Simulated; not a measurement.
Dispersion coefficients C6 (hartree bohr^6) between ground-configuration atoms and ions, from the Casimir-Polder integral (3/pi) of alpha_A(iw) alpha_B(iw). Calculated with a radial shooting solver on a logarithmic mesh with Libxc functionals: non-relativistic Kohn-Sham, LDA (Slater exchange, Perdew-Wang correlation), spin-polarised, spherical densities, point nucleus; open shells are filled with parallel spins first. Response by self-consistent Sternheimer equations with the Hartree and adiabatic LDA kernel. For heavy and open-shell atoms this level of theory can miss by tens of per cent.

C6,As,As+,As2+,As3+,As4+,As5+,As6+
As,283.1,,,,,,
As+,168.0,101.8,,,,,
As2+,109.8,67.33,44.84,,,,
As3+,75.74,46.65,31.16,21.71,,,
As4+,45.61,28.23,18.95,13.26,8.163,,
As5+,9.522,6.441,4.597,3.346,2.196,0.9136,
As6+,7.211,4.910,3.525,2.579,1.708,0.7389,0.6007

Static polarisabilities (bohr^3): As ([Ar] 3d10 4s2 4p3) 33.19, As+ ([Ar] 3d10 4s2 4p2) 16.73, As2+ ([Ar] 3d10 4s2 4p1) 10.21, As3+ ([Ar] 3d10 4s2) 6.935, As4+ ([Ar] 3d10 4s1) 4.154, As5+ ([Ar] 3d10) 0.5498, As6+ ([Ar] 3d9) 0.4053. The combination rule 2 Ca Cb / ((alpha_b/alpha_a) Ca + (alpha_a/alpha_b) Cb) gives 167.3 for As-As+, against 168.0 from the integral.

Cost: 7 timed runs behind this needed 0.97 to 1.6 s of wall time each (median 1.4 s), on one thread (processor not recorded).
